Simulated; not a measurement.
Values are calculated unless marked as measured or tabulated.
Species: Pr I. Configuration: [Xe] 4f3 6s2. Level of theory: Dirac Kohn-Sham, PBE, spin-unpolarised, spherical densities, finite nucleus; open shells are shared between the two j in proportion to 2j + 1; Fermi nuclear charge, rms radius 4.8919 fm (a radial shooting solver on a logarithmic mesh with Libxc functionals).

Unscreened Slater integrals over Kohn-Sham orbitals (eV). Large and small components are both included.

F0(4f7/2,4f7/2): 21.664
F2(4f7/2,4f7/2): 9.6869
F4(4f7/2,4f7/2): 5.9710
F6(4f7/2,4f7/2): 4.2670
F0(4f7/2,4f5/2): 21.868
F2(4f7/2,4f5/2): 9.7954
F4(4f7/2,4f5/2): 6.0405
G2(4f7/2,4f5/2): 9.7815
G4(4f7/2,4f5/2): 6.0324
G6(4f7/2,4f5/2): 4.3117
F0(4f7/2,6s1/2): 7.0308
G3(4f7/2,6s1/2): 0.36018
F0(4f7/2,5p3/2): 15.618
F2(4f7/2,5p3/2): 5.8674
G2(4f7/2,5p3/2): 3.6617
G4(4f7/2,5p3/2): 2.6918
F0(4f5/2,4f5/2): 22.076
F2(4f5/2,4f5/2): 9.9068
F4(4f5/2,4f5/2): 6.1121
F0(4f5/2,6s1/2): 7.0435
G3(4f5/2,6s1/2): 0.34350
F0(4f5/2,5p3/2): 15.707
F2(4f5/2,5p3/2): 5.8607
G2(4f5/2,5p3/2): 3.6173
G4(4f5/2,5p3/2): 2.6667
F0(6s1/2,6s1/2): 5.4568
F0(6s1/2,5p3/2): 6.8333
G1(6s1/2,5p3/2): 0.49690
F0(5p3/2,5p3/2): 13.656
F2(5p3/2,5p3/2): 7.3373

Time and hardware: the run behind this took 0.22 s of wall time on one thread (processor not recorded).
